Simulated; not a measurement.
The uranium ion U31+, configuration [Kr] 4d10 4f14 5s1. All-electron calculation, Dirac Kohn-Sham, relativistic LDA (MacDonald-Vosko exchange, VWN5 correlation), spin-unpolarised, spherical densities, finite nucleus; Fermi nuclear charge, rms radius 5.8571 fm. Program: a radial shooting solver on a logarithmic mesh with Libxc functionals.

Unscreened Slater integrals over Kohn-Sham orbitals (cm^-1). Large and small components are both included. Empty in this configuration: 5p1/2.

F0(5s1/2,5s1/2): 322290
F0(5s1/2,4f7/2): 385230
G3(5s1/2,4f7/2): 45493
F0(5s1/2,4f5/2): 386310
G3(5s1/2,4f5/2): 44531
F0(5s1/2,4d5/2): 382780
G2(5s1/2,4d5/2): 47157
F0(5s1/2,5p1/2): 319280
G1(5s1/2,5p1/2): 220030
F0(4f7/2,4f7/2): 581330
F2(4f7/2,4f7/2): 303440
F4(4f7/2,4f7/2): 196830
F6(4f7/2,4f7/2): 143610
F0(4f7/2,4f5/2): 585280
F2(4f7/2,4f5/2): 304990
F4(4f7/2,4f5/2): 197720
G2(4f7/2,4f5/2): 302110
G4(4f7/2,4f5/2): 195940
G6(4f7/2,4f5/2): 142950
F0(4f7/2,4d5/2): 563650
F2(4f7/2,4d5/2): 280840
F4(4f7/2,4d5/2): 182170
G1(4f7/2,4d5/2): 301300
G3(4f7/2,4d5/2): 202730
G5(4f7/2,4d5/2): 147380
F0(4f7/2,5p1/2): 380120
G4(4f7/2,5p1/2): 41595
F0(4f5/2,4f5/2): 589330
F2(4f5/2,4f5/2): 306680
F4(4f5/2,4f5/2): 198720
F0(4f5/2,4d5/2): 567140
F2(4f5/2,4d5/2): 281130
F4(4f5/2,4d5/2): 181910
G1(4f5/2,4d5/2): 298570
G3(4f5/2,4d5/2): 201030
G5(4f5/2,4d5/2): 146170
F0(4f5/2,5p1/2): 381190
G2(4f5/2,5p1/2): 44487
F0(4d5/2,4d5/2): 555530
F2(4d5/2,4d5/2): 283210
F4(4d5/2,4d5/2): 191530
F0(4d5/2,5p1/2): 377780
G3(4d5/2,5p1/2): 43253
F0(5p1/2,5p1/2): 316430

Cost: the run behind this needed 0.14 s of wall time on one thread (processor not recorded).
